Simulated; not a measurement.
Al3+, configuration [Ne] (the NIST ground configuration).

All-electron calculation, scalar-relativistic Kohn-Sham, TASK exchange with Perdew-Wang LDA correlation, spin-polarised, spherical densities, finite nucleus; meta-GGA in the generalised Kohn-Sham scheme; Fermi nuclear charge, rms radius 3.061 fm. Program: a radial shooting solver on a logarithmic mesh with Libxc functionals.

Energy parts (eV):
| part | energy |
|---|---|
| total | -6554.541 |
| kinetic | 6561.273 |
| electron-nucleus | -15321.152 |
| Hartree | 2692.233 |
| exchange-correlation | -486.895 |

Orbitals (lengths in bohr, moments of r in powers of bohr; r(max) is where P^2 peaks; r(90%) holds 90 % of the orbital's charge):
orbital,occ.,eigenvalue (eV),r(90%),r(max),<r^2>
1s,2,-1558.186,0.215,0.07837,0.01957
2s,2,-147.1962,0.984,0.4961,0.4636
2p,6,-106.7784,0.998,0.4285,0.4439

The highest occupied level is 2p at -106.78 eV. For comparison, the ionisation energy in NIST's Atomic Spectra Database is 119.99 eV (measured). In exact Kohn-Sham theory the highest level is minus the ionisation energy, but local and semilocal functionals leave it too shallow, through self-interaction and a potential that decays too fast; potentials with the right tail come closer. Summed over all electrons, <r^2> = 3.630 bohr^2, which gives a Langevin (diamagnetic) susceptibility term of -2.87 x 10^-6 cm^3/mol.

Empty levels of this run are not shown, since the potential may be unsettled where no density lies.

The calculation behind this took 0.32 s (wall time) on one thread (processor not recorded).
